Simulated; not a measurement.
All-electron atom: Ni+ in [Ne] 3p6 3d9 4s2 (not the ground configuration). Method: non-relativistic Kohn-Sham, TPSS, spin-polarised, spherical densities, point nucleus; open shells are filled with parallel spins first; meta-GGA in the generalised Kohn-Sham scheme; computed with a radial shooting solver on a logarithmic mesh with Libxc functionals.

Unscreened Slater integrals over Kohn-Sham orbitals (eV). They are taken over the spin-up orbitals.

integral     value
F0(4s,4s)   10.242
F0(4s,3d)   13.009
G2(4s,3d)   1.3441
F0(4s,3p)   13.205
G1(4s,3p)  0.78840
F0(3d,3d)   28.122
F2(3d,3d)   13.069
F4(3d,3d)   8.1433
F0(3d,3p)   29.807
F2(3d,3p)   14.142
G1(3d,3p)   17.429
G3(3d,3p)   10.620
F0(3p,3p)   31.920
F2(3p,3p)   16.004

Derived for the open shells (J is the average intra-shell exchange parameter used in DFT+U). 3d: Racah B = F2/49 - 5 F4/441 = 0.1744 eV, C = 35 F4/441 = 0.6463 eV, C/B = 3.71, F4/F2 = 0.623, J = (F2 + F4)/14 = 1.515 eV.

The run behind this needed 0.13 s on one thread (processor not recorded).
